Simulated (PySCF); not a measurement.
Wall times of GIAO shielding runs at PBE0/pcSseg-1 with PySCF 2.14 (density fitting, gas phase, population analyses included), each on 1 thread of an Arm Neoverse V1, shared host:

| SMILES | atoms | basis functions | SCF cycles | wall time (s) |
| --- | --- | --- | --- | --- |
| C=CC(=O)OC | 12 | 132 | 14 | 11 |
| O=C(O)C1CC1 | 12 | 132 | 14 | 11 |
| O=C(O)C1CC1 | 12 | 132 | 14 | 11 |
| C[Si]1(C)CC[PH](=O)CC1 | 24 | 242 | 13 | 84 |
| CCP1(=O)CC[SiH2]CC1 | 24 | 242 | 14 | 80 |
| C=CC1=C[P@@](C)(=S)C=C1[SiH3] | 21 | 246 | 14 | 57 |
| C/C(Cl)=C(/C)[Se](=O)/C(C)=C(\C)Cl | 24 | 302 | 14 | 130 |

(1) How does the time grow with the number of basis functions N?

(2) Estimate size and time for `C=C[P@@]1(=O)CCC[C@@H]1OC`, `C#C[P@@](=O)(O)CC(C)(C)C`, `C[Si@H]1CC[P@@](C)(=O)CC1`, `[SiH3]c1cccc2c(Cl)nnn12`.

Results:

(1) A log–log fit gives t ∝ N^3.0 over this range; fixed costs weigh on the small cases, and a shared host adds scatter.

(2) C=C[P@@]1(=O)CCC[C@@H]1OC: 242 functions, 59 s measured (the fit gives 70 s); C#C[P@@](=O)(O)CC(C)(C)C: 242 functions, 61 s measured (the fit gives 70 s); C[Si@H]1CC[P@@](C)(=O)CC1: 242 functions, 63 s measured (the fit gives 70 s); [SiH3]c1cccc2c(Cl)nnn12: 231 functions, 66 s measured (the fit gives 61 s).
